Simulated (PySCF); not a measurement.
Geometries of 3 isomers of C5H5F3O, from PBE0-D3(BJ)/def2-SVP geometry optimisation, gas phase in PySCF 2.14.0. One conformer each, no zero-point energy, no frequencies.

Task: Which is lowest in electronic energy at this level?
A.
```xyz
14
angstrom
C     -2.631   -0.777    0.310
C     -1.536   -0.135   -0.084
O     -0.292   -0.645    0.134
C      0.747    0.199    0.292
C      0.702    1.489    0.629
C      2.036   -0.541    0.029
F      2.073   -0.993   -1.224
F      2.156   -1.592    0.839
F      3.096    0.244    0.215
H     -3.612   -0.377    0.054
H     -2.566   -1.710    0.874
H     -1.551    0.805   -0.648
H     -0.242    1.990    0.847
H      1.628    2.056    0.707
```
B.
```xyz
14
angstrom
C      3.250    0.018   -0.163
C      2.038    0.379    0.247
O      0.928   -0.331   -0.084
C     -0.262    0.086    0.372
C     -1.396   -0.558    0.088
F     -1.432   -1.655   -0.665
C     -2.744   -0.122    0.561
F     -3.486    0.337   -0.473
F     -2.621    0.874    1.463
H      4.117    0.613    0.122
H      3.393   -0.868   -0.785
H      1.855    1.263    0.870
H     -0.294    0.980    1.001
H     -3.299   -0.959    1.023
```
C.
```xyz
14
angstrom
O      2.847    0.340   -0.588
C      1.691    0.180   -0.342
C      0.514   -0.402   -1.122
C     -0.255   -0.464    0.218
C     -1.646    0.104    0.223
F     -1.669    1.356   -0.253
F     -2.150    0.139    1.459
F     -2.470   -0.625   -0.534
C      0.839    0.382    0.909
H      0.098    0.338   -1.825
H      0.695   -1.342   -1.661
H     -0.316   -1.484    0.621
H      1.257    0.020    1.858
H      0.553    1.441    1.025
```

Result: C. That is `O=C1CC(C(F)(F)F)C1`, 30.0 kcal/mol below the next.

| SMILES | atoms numbered as above | E (Eh) | relative (kcal/mol) | relative (kJ/mol) | dipole (D) |
| --- | --- | --- | --- | --- | --- |
| O=C1CC(C(F)(F)F)C1 | [O:1]=[C:2]1[CH2:3][CH:4]([C:5]([F:6])([F:7])[F:8])[CH2:9]1 | -567.28491 | 0.0 | 0.0 | 1.25 |
| C=COC(=C)C(F)(F)F | [CH2:1]=[CH:2][O:3][C:4](=[CH2:5])[C:6]([F:7])([F:8])[F:9] | -567.23717 | 30.0 | 125.4 | 2.66 |
| C=CO/C=C(\F)C(F)F | [CH2:1]=[CH:2][O:3]/[CH:4]=[C:5](\[F:6])[CH:7]([F:8])[F:9] | -567.20913 | 47.6 | 199.0 | 2.11 |

As drawn, the lowest has a four-membered ring and a C=O bond, which the highest lacks; the highest has a C=C bond outside aromatic rings, which the lowest lacks.

Cost: 3 timed runs behind this (PBE0-D3(BJ)/def2-SVP geometry optimisation; inputs of 14 atoms) needed 2.7 to 7.8 min of wall time each, on one thread of Arm Neoverse V2 or Intel Xeon at 2.7 GHz (where recorded). Some hosts were shared with other jobs.
